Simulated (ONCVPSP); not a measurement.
U: one change to an ONCV potential, before and after

U (Z = 92), optimised norm-conserving Vanderbilt (ONCV), made with ONCVPSP 4.0.1 (revPBE, scalar-relativistic). Core [Xe] 4f14 5d10, reference 5f3 6s2 6p6 6d1 7s2. Waves: 6s+7s: rc 2.85 bohr, ncon 4, nbas 8, qcut 4.9 1/bohr, 2 projectors; 6p: rc 2.55 bohr, ncon 4, nbas 8, qcut 5.5 1/bohr, 2 projectors, debl 3.9 Ha; 6d: rc 4.00 bohr, ncon 4, nbas 8, qcut 3.6 1/bohr, 2 projectors, debl 0.7 Ha; 5f: rc 1.35 bohr, ncon 3, nbas 7, qcut 7.9 1/bohr, 2 projectors, debl 2.4 Ha. Local part: polynomial inside 1.35 bohr (lpopt 3, dvloc0 0 Ha). Core correction: Teter function fitted to the true core (icmod 2), fcfact 0.3.

Change: p: debl 1.

Cutoffs: the cutoffs (Ha) at which the residual kinetic energy of the hardest occupied pseudo-wave falls to 1 and 0.1 mHa per electron; they do not see the model core or the augmentation charge, which bear on the density cutoff. Errors are all-electron minus pseudo energies relative to the spin-unpolarised reference configuration.

Question: What does the change do?

Answer: The potential gets neither clearly harder nor softer (113 Ha and 198 Ha → 113 Ha and 198 Ha); both files keep a bound ghost (d, s); the errors of the 3 common tests hardly move; the range in which the p phases agree narrows (upper end 4.1 → 2.5).

```tsv
quantity	base	changed
cutoff, loose	113 Ha	113 Ha
cutoff, tight	198 Ha	198 Ha
bound ghosts	s, d	s, d
GHOST(+) flags under 300 eV	p at 112.9 eV	p at 74.6 eV
tests with a reliable result	3 of 4	3 of 4
error for 5f3 6s2 6p6 6d1 7s1, meV [ΔE 6.63 eV]	-5.0	-5.0
error for 5f3 6s2 6p6 6d1 7s0, meV [ΔE 18.54 eV]	-17	-17
error for 5f3 6s2 6p6 6d2 7s1, meV [ΔE 1.96 eV]	-7.4	-7.3
s: phases at 2.89 bohr within 0.05 rad from the reference energy up to (Ha; the scan ends near 5)	2.9	2.9
p: phases at 2.58 bohr within 0.05 rad from the reference energy up to (Ha; the scan ends near 5)	4.1	2.5
d: phases at 4.07 bohr within 0.05 rad from the reference energy up to (Ha; the scan ends near 5)	2.1	2.1
f: phases at 1.37 bohr within 0.05 rad from the reference energy up to (Ha; the scan ends near 5)	to the end of the scan	to the end of the scan
rms error of d²Exc/dni dnj with the model core, mHa	1.52	1.52
```

 A true bound ghost makes a file unfit for plane-wave use even where its test errors are small: the radial tests pick states by their node count and pass the ghost by.

The phases are scanned on a grid, which can step over a narrow ghost, so a range of agreement may be shorter than given.

Cost: of two timed runs behind this, the shorter took 8.3 s of wall time and the longer 8.4 s, on one thread (processor not recorded).
